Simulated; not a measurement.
One start relaxed at several levels (unnamed code in def2-TZVP with def2 ECPs; the program runs unrestricted): NbF3, multiplicity 3.

```xyz
4

Nb    -0.0114    -0.0560    -0.0255
F      2.2060     0.0289     0.0339
F     -1.0685     1.9028    -0.0024
F     -1.1260    -1.8757    -0.0060
```
Charge 0, spin multiplicity 3.

Bonds are judged by distance (1.2 times the sum of covalent radii, 1.32 for bridging hydrogen, 1.5 where pieces are held stiffly; atoms across a flat four-ring of two O, N, S or halogen bridges, and doubly bridged s-block atoms, are not joined).

The multiplicity alone is fixed; the levels may sit in different spatial states.

```
level         first stationary point  lowering from it (kcal/mol)                                        final structure  point group  F–Nb bonds (Å)  lowest mode (cm⁻¹)  rough cost (core-s, shared machine)
------------  ----------------------  ---------------------------  -----------------------------------------------------  -----------  --------------  ------------------  -----------------------------------
PBE                          minimum                          0.0  same bonds, planar with angles of 104°, 128° and 128°          C2v  1.867 to 1.890                  70                                  100
r2SCAN                       minimum                          0.0  same bonds, planar with angles of 103°, 128° and 128°          C2v  1.860 to 1.881                  68                                  200
B3LYP (VWN5)                 minimum                          0.0  same bonds, planar with nearly the same angles as PBE          C2v  1.867 to 1.891                  57                                  200
PBE0                         minimum                          0.0  same bonds, planar with nearly the same angles as PBE          C2v  1.854 to 1.878                  60                                  300
```

No other multiplicity that converged ends lower. Spin–orbit coupling is left out, which matters for heavy atoms.
PBE, B3LYP (VWN5), PBE0: At the end point <S²> = 2.00.
r2SCAN: At the end point <S²> = 2.01.
